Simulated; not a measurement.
The numbers below are computed, except where a source is named.
Bi4+, 79 electrons, occupied as [Xe] 4f14 5d10 6s1.

Code: a radial shooting solver on a logarithmic mesh with Libxc functionals. Model: non-relativistic Kohn-Sham, exchange-only B88, spin-polarised, spherical densities, point nucleus; open shells are filled with parallel spins first (spin-orbit coupling, left out, can overturn this in heavy ions); relativity is left out, which matters for an element this heavy.

Energy parts (eV):
total: -546747.22
kinetic: 546747.22
electron-nucleus: -1297755.32
Hartree: 214198.94
exchange: -9938.07

Orbitals (lengths in bohr, moments of r in powers of bohr):
orbital  occ.  eigenvalue (eV)      <r>      <r^2>
1s up       1        -81068.37  0.01823  0.0004441
1s down     1        -81068.34  0.01823  0.0004441
2s up       1        -13732.62  0.07663   0.006880
2s down     1        -13732.61  0.07663   0.006880
2p up       3        -13233.05  0.06471   0.005067
2p down     3        -13233.04  0.06471   0.005067
3s up       1        -3322.037   0.1925    0.04222
3s down     1        -3322.021   0.1925    0.04222
3p up       3        -3083.523   0.1831    0.03874
3p down     3        -3083.506   0.1831    0.03874
3d up       5        -2638.065   0.1595    0.02966
3d down     5        -2638.051   0.1595    0.02966
4s up       1        -775.7792   0.4198     0.1984
4s down     1        -775.7478   0.4198     0.1983
4p up       3        -670.5147   0.4221     0.2020
4p down     3        -670.4822   0.4221     0.2019
4d up       5        -475.8909   0.4253     0.2082
4d down     5        -475.8573   0.4252     0.2082
4f up       7        -211.4316   0.4318     0.2216
4f down     7        -211.3958   0.4318     0.2215
5s up       1        -163.3980   0.9244     0.9562
5s down     1        -163.3079   0.9238     0.9546
5p up       3        -127.4419   0.9874      1.097
5p down     3        -127.3182   0.9860      1.093
5d up       5         -68.5279    1.198      1.644
5d down     5         -68.1926    1.189      1.619
6s up       1         -45.1595    2.167      5.215
6s down     0         -43.5871    2.160      5.192

The highest occupied level is 6s up at -45.159 eV. The density falls to 0.001 e/bohr^3 at r = 3.35 bohr. The electron density at the nucleus is 4.112e+05 e/bohr^3. The spin density at the nucleus is 40.70 e/bohr^3 (1s 0.09, 2s 0.04, 3s 0.02, 4s -0.03, 5s -0.16, 6s 40.74). Spin moment in Bohr magnetons: 1.

The run behind this took 0.41 s on one thread (processor not recorded).
